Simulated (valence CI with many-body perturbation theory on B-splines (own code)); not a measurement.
## E1 transitions of No LXXI

Computed by valence CI with perturbative core correlation (CI+MBPT): four valence electrons over a frozen Dirac-Fock core [Ar] 3d10, a basis of 11 s, 11 p, 10 d, 8 f, 5 g, 2 h functions for each j, with the one-electron correlation potential Σ1 (screened to all orders), the two-electron term Σ2, the three-electron term Σ3, Breit, model QED; selected single and double excitations, second order for the rest, scaled by the run's own slope (own B-spline code, finite nucleus).

The last digits are not significant, and no measured levels were compared; by estimate large intervals hold to a few tenths of a per cent, small ones and those within an open d or f shell to about a per cent. Among the levels kept, up to 610 cm⁻¹ of a level comes from second order outside the variational space, and about a tenth of that is noise between levels of different J, which matters for small intervals.

Lines 1 to 50 of 586 in falling wavelength, among levels below 2067.7 eV, chosen from the strongest by gf and those to the six lowest levels. Wavelengths and rates use the calculated energies. Electric multipoles are in the length gauge, E1 and E2 with the static RPA response of the core. Weak lines are less certain than strong ones. Lines between different terms over intervals too small for the method are left out, as are lines whose strength nearly cancels. Where a level lies close to another of its J and parity, the split of strength between their lines is uncertain. The highest levels of a list are the least certain.

Levels are named by their leading jj configuration (3d3/2^4 stands for four electrons in 3d with j = 3/2), which in mixed levels can hold well under half, so a name can repeat and another be missing. Letters in brackets count levels of one name in rising energy.

| λ vac (nm) | Upper | Lower | A (s⁻¹) | S (a.u.) |
| --- | --- | --- | --- | --- |
| 8.409 | (4s 4p1/2 4d3/2^2) J=3 | (4s^2 4d3/2^2) J=2 | 2.42e+10 | 4.97e-02 |
| 7.912 | (4s 4p1/2^2 4d3/2) J=2 | (4s^2 4p1/2 4d3/2) J=1 | 2.64e+10 | 3.22e-02 |
| 7.885 | (4s 4p1/2 4p3/2 4d3/2) J=4 | (4s^2 4p3/2 4d3/2) J=3 | 2.94e+10 | 6.40e-02 |
| 7.838 | (4s 4p1/2 4d3/2 4d5/2) J=5 | (4s^2 4d3/2 4d5/2) J=4 | 3.31e+10 | 8.64e-02 |
| 7.773 | (4p1/2^2 4p3/2 4d3/2) J=3 | (4s 4p1/2 4p3/2 4d3/2) J=2 [d] | 1.93e+10 | 3.13e-02 |
| 7.646 | (4s 4p1/2 4p3/2 4f5/2) J=4 [b] | (4s^2 4p3/2 4f5/2) J=3 | 1.69e+10 | 3.35e-02 |
| 7.605 | (4s 4p1/2 4p3/2 4f5/2) J=5 | (4s^2 4p3/2 4f5/2) J=4 | 3.62e+10 | 8.65e-02 |
| 7.373 | (4s 4p1/2 4d5/2^2) J=5 | (4s^2 4d5/2^2) J=4 | 4.40e+10 | 9.57e-02 |
| 7.319 | (4s 4p1/2 4p3/2 4f7/2) J=6 | (4s^2 4p3/2 4f7/2) J=5 | 4.97e+10 | 1.25e-01 |
| 7.281 | (4s 4p1/2 4d3/2 4d5/2) J=3 [c] | (4s^2 4d3/2 4d5/2) J=2 | 2.16e+10 | 2.88e-02 |
| 7.267 | (4s 4p1/2 4p3/2 4d3/2) J=2 [b] | (4s^2 4p3/2 4d3/2) J=2 | 3.05e+10 | 2.89e-02 |
| 7.263 | (4s 4p1/2 4p3/2 4d5/2) J=5 | (4s^2 4p3/2 4d5/2) J=4 | 4.09e+10 | 8.51e-02 |
| 7.221 | (4s 4p1/2 4p3/2 4f7/2) J=5 [b] | (4s^2 4p3/2 4f7/2) J=4 | 4.36e+10 | 8.91e-02 |
| 7.192 | (4s 4p1/2 4d5/2^2) J=3 [a] | (4s^2 4d5/2^2) J=2 | 4.49e+10 | 5.77e-02 |
| 7.179 | (4s 4p1/2^2 4p3/2) J=2 | (4s^2 4p1/2 4p3/2) J=2 | 3.49e+10 | 3.19e-02 |
| 7.155 | (4s 4p1/2 4p3/2 4f5/2) J=4 [a] | (4s^2 4d3/2 4d5/2) J=4 | 2.00e+10 | 3.26e-02 |
| 7.154 | (4s 4p1/2 4p3/2 4f7/2) J=4 [c] | (4s^2 4p3/2 4f7/2) J=3 | 3.28e+10 | 5.34e-02 |
| 7.128 | (4s 4p1/2 4p3/2 4d5/2) J=4 [c] | (4s^2 4p3/2 4d5/2) J=3 | 2.98e+10 | 4.79e-02 |
| 7.126 | (4s 4p1/2 4p3/2^2) J=3 | (4s^2 4p3/2^2) J=2 | 4.01e+10 | 5.01e-02 |
| 7.119 | (4s 4p1/2^2 4f5/2) J=3 | (4s^2 4p1/2 4f5/2) J=2 | 5.22e+10 | 6.51e-02 |
| 7.118 | (4p1/2^2 4p3/2 4d5/2) J=4 | (4s 4p1/2 4p3/2 4d5/2) J=3 [c] | 2.95e+10 | 4.73e-02 |
| 7.088 | (4s 4p1/2^2 4d5/2) J=3 | (4s^2 4p1/2 4d5/2) J=3 | 3.57e+10 | 4.39e-02 |
| 7.078 | (4p1/2^2 4p3/2 4d5/2) J=3 | (4s 4p1/2 4p3/2 4d5/2) J=2 [d] | 3.31e+10 | 4.06e-02 |
| 7.024 | (4s 4p1/2 4p3/2 4f5/2) J=3 [b] | (4s^2 4p3/2 4f5/2) J=3 | 2.85e+10 | 3.41e-02 |
| 7.009 | (4s 4p1/2^2 4d5/2) J=3 | (4s^2 4p1/2 4d5/2) J=2 | 4.92e+10 | 5.86e-02 |
| 7.002 | (4s 4p1/2 4p3/2 4f5/2) J=4 [c] | (4s^2 4p3/2 4f5/2) J=4 | 2.47e+10 | 3.77e-02 |
| 6.986 | (4s 4p1/2 4p3/2 4f7/2) J=3 [b] | (4s^2 4p3/2 4f7/2) J=3 | 3.35e+10 | 3.95e-02 |
| 6.980 | (4s 4p1/2 4p3/2 4d5/2) J=3 [b] | (4s^2 4p3/2 4d5/2) J=2 | 3.10e+10 | 3.64e-02 |
| 6.980 | (4p1/2^2 4p3/2^2) J=2 | (4s 4p1/2 4p3/2^2) J=2 [b] | 3.44e+10 | 2.88e-02 |
| 6.978 | (4s 4p1/2 4d3/2^2) J=2 [b] | (4s^2 4d3/2^2) J=2 | 3.71e+10 | 3.11e-02 |
| 6.968 | (4p1/2^2 4p3/2 4d5/2) J=3 | (4s 4p1/2 4p3/2 4d5/2) J=3 [d] | 3.85e+10 | 4.51e-02 |
| 6.960 | (4s 4p1/2^2 4f7/2) J=4 | (4s^2 4p1/2 4f7/2) J=4 | 4.05e+10 | 6.07e-02 |
| 6.955 | (4s 4p1/2 4p3/2 4d3/2) J=3 [c] | (4s^2 4p3/2 4d3/2) J=3 | 5.31e+10 | 6.17e-02 |
| 6.938 | (4s 4p1/2^2 4f7/2) J=4 | (4s^2 4p1/2 4f7/2) J=3 | 7.01e+10 | 1.04e-01 |
| 6.930 | (4s 4p1/2 4p3/2 4f5/2) J=3 [c] | (4s^2 4p3/2 4f5/2) J=2 | 3.07e+10 | 3.53e-02 |
| 6.923 | (4s 4p1/2^2 4p3/2) J=2 | (4s^2 4p1/2 4p3/2) J=1 | 3.89e+10 | 3.18e-02 |
| 6.891 | (4s 4p1/2 4d5/2^2) J=2 [b] | (4s^2 4d5/2^2) J=2 | 5.12e+10 | 4.13e-02 |
| 6.880 | (4s 4p1/2 4p3/2 4f7/2) J=4 [b] | (4s^2 4p3/2 4f5/2) J=4 | 2.19e+10 | 3.16e-02 |
| 6.849 | (4p1/2^2 4p3/2 4d5/2) J=4 | (4s 4p1/2 4p3/2 4d5/2) J=4 [b] | 2.46e+10 | 3.51e-02 |
| 6.846 | (4s 4p1/2^2 4d3/2) J=1 | (4s^2 4p1/2 4d3/2) J=2 | 7.90e+10 | 3.75e-02 |
| 6.845 | (4p1/2^2 4p3/2 4d3/2) J=2 | (4s 4p1/2 4p3/2 4d3/2) J=2 [b] | 4.33e+10 | 3.43e-02 |
| 6.836 | (4p1/2^2 4p3/2 4d3/2) J=1 | (4s 4p1/2 4p3/2 4d3/2) J=1 [c] | 6.14e+10 | 2.90e-02 |
| 6.827 | (4s 4p1/2 4p3/2 4d5/2) J=2 [c] | (4s^2 4p3/2 4d5/2) J=1 | 5.10e+10 | 4.01e-02 |
| 6.798 | (4s 4p1/2 4p3/2 4f7/2) J=2 [c] | (4s^2 4p3/2 4f7/2) J=2 | 3.42e+10 | 2.65e-02 |
| 6.793 | (4s 4p1/2 4d5/2^2) J=4 [b] | (4s^2 4d5/2^2) J=4 | 4.65e+10 | 6.47e-02 |
| 6.792 | (4s 4p1/2^2 4f5/2) J=2 | (4s^2 4p1/2 4f5/2) J=3 | 7.69e+10 | 5.94e-02 |
| 6.792 | (4p1/2^2 4p3/2 4d3/2) J=3 | (4s 4p1/2 4p3/2 4d3/2) J=3 [c] | 6.55e+10 | 7.09e-02 |
| 6.753 | (4s 4p1/2 4p3/2 4d5/2) J=2 [b] | (4s^2 4p3/2 4d5/2) J=2 | 4.18e+10 | 3.17e-02 |
| 6.730 | (4s 4p1/2^2 4f7/2) J=3 | (4s^2 4p1/2 4f7/2) J=4 | 8.05e+10 | 8.48e-02 |
| 6.710 | (4s 4p1/2^2 4f5/2) J=3 | (4s^2 4p1/2 4f5/2) J=3 | 4.87e+10 | 5.09e-02 |

The run behind this took 2.7 min of wall time on one thread of Arm Neoverse V1. The host was shared with other jobs, which can slow a run.
